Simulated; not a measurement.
Species: Po V. Configuration: [Hg].

Calculated with a radial shooting solver on a logarithmic mesh with Libxc functionals: non-relativistic Kohn-Sham, exchange-only B88, spin-polarised, spherical densities, point nucleus; relativity is left out, which matters for an element this heavy.

Energy parts (eV):
part                   energy
total              -562555.97
kinetic             562555.97
electron-nucleus  -1334857.20
Hartree             219872.74
exchange            -10127.47

Orbitals (lengths in bohr, moments of r in powers of bohr; <r^-3> diverges for s and p1/2):
orbital,occ.,eigenvalue (eV),<r^-3>,<1/r>,<r>
1s,2,-83122.27,-,83.45,0.01801
2s,2,-14122.93,-,19.70,0.07568
2p,6,-13615.99,21160,19.74,0.06389
3s,2,-3435.882,-,7.683,0.1899
3p,6,-3193.150,4681,7.642,0.1806
3d,10,-2739.768,841.6,7.582,0.1572
4s,2,-812.9225,-,3.405,0.4131
4p,6,-705.2174,1144,3.322,0.4150
4d,10,-505.8503,184.8,3.153,0.4171
4f,14,-234.1814,43.55,2.860,0.4203
5s,2,-175.0006,-,1.484,0.9013
5p,6,-137.5593,227.0,1.383,0.9589
5d,10,-75.4879,26.70,1.141,1.143
6s,2,-47.1967,-,0.6096,2.089

The highest occupied level is 6s at -47.197 eV. The density falls to 0.001 e/bohr^3 at r = 3.48 bohr.

Timing: the run behind this took 0.26 s on one thread (processor not recorded).
